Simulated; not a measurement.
Reactions of `[OH][Hf]([F])([SH])[Cl]`.

Computed with an electronic-structure code on PBE0-D4/def2-TZVP structures; ΔE is electronic, products minus reactants. CCSD(T)/CBS adds triple-zeta CCSD(T) − MP2 to the extrapolated MP2 energy (def2 sets, frozen cores). This one scheme is used for every species. Functionals use def2-TZVPP. def2 core potentials past Kr. For Br, Hf, Se outer-core shells are correlated without core-valence functions, which leaves a few kJ/mol of doubt a bond. Scalar relativity is left out up to krypton. One conformer a species, not always the lowest.

```tsv
reaction	PBE-D4 (eV)	B2PLYP (eV)	HF/CBS(def2) (eV)	ωB97M-V (eV)	CCSD(T)/CBS(def2) (eV)
`[OH][Hf]([F])([SH])[Cl]` + `C=C(F)S` → `[OH][Hf]([F])([F])[SH]` + `C=C(S)Cl`	-0.33	-0.32	-0.14	-0.29	-0.35
`[OH][Hf]([F])([SH])[Cl]` + H–F → `[OH][Hf]([F])([F])[SH]` + HCl	-0.19	-0.20	-0.17	-0.19	-0.11
`[OH][Hf]([F])([SH])[Cl]` + H₂O → `[OH][Hf]([OH])([SH])[Cl]` + H–F	0.49	0.45	0.47	0.45	0.40
`[OH][Hf]([F])([SH])[Cl]` + H₂Se → `[OH][Hf]([F])([Cl])[SeH]` + H₂S	-0.07	-0.09	-0.11	-0.08	-0.12
`[OH][Hf]([F])([SH])[Cl]` + H–F → `[F][Hf]([F])([SH])[Cl]` + H₂O	-0.46	-0.42	-0.44	-0.42	-0.37
`[OH][Hf]([F])([SH])[Cl]` + HBr → `[OH][Hf]([F])([Cl])[Br]` + H₂S	-0.65	-0.74	-0.87	-0.73	-0.74
`[OH][Hf]([F])([SH])[Cl]` + CH₃SH → `C[S][Hf]([OH])([F])[Cl]` + H₂S	0.09	0.11	0.17	0.11	0.09
`[OH][Hf]([F])([SH])[Cl]` + H₂O → `[OH][Hf]([OH])([F])[Cl]` + H₂S	-0.35	-0.47	-0.55	-0.46	-0.40
`[OH][Hf]([F])([SH])[Cl]` + dimethylamine → `C[N](C)[Hf]([F])([SH])[Cl]` + H₂O	0.53	0.63	0.87	0.63	0.51
`[OH][Hf]([F])([SH])[Cl]` + HCl → `[OH][Hf]([F])([Cl])[Cl]` + H₂S	-0.67	-0.74	-0.87	-0.74	-0.71
```

Largest T1 diagnostic: 0.016, for `[OH][Hf]([F])([F])[SH]`.

Wall times of runs on species here (2 to 14 atoms): PBE-D4/def2-TZVPP single point (20 runs), 0.2 to 4.3 s each on 2 to 4 threads, plus one NVIDIA H100 GPU for 2 of the runs; PBE0-D4/def2-TZVP vibrational analysis (18 runs), 0.8 s to 2.6 min each on 2 to 4 threads, plus one NVIDIA H100 GPU for 2 of the runs. They ran on various AMD EPYC, Arm Neoverse and Intel Xeon processors (where recorded). Some hosts and some GPUs were shared with other jobs. The program was a development build.
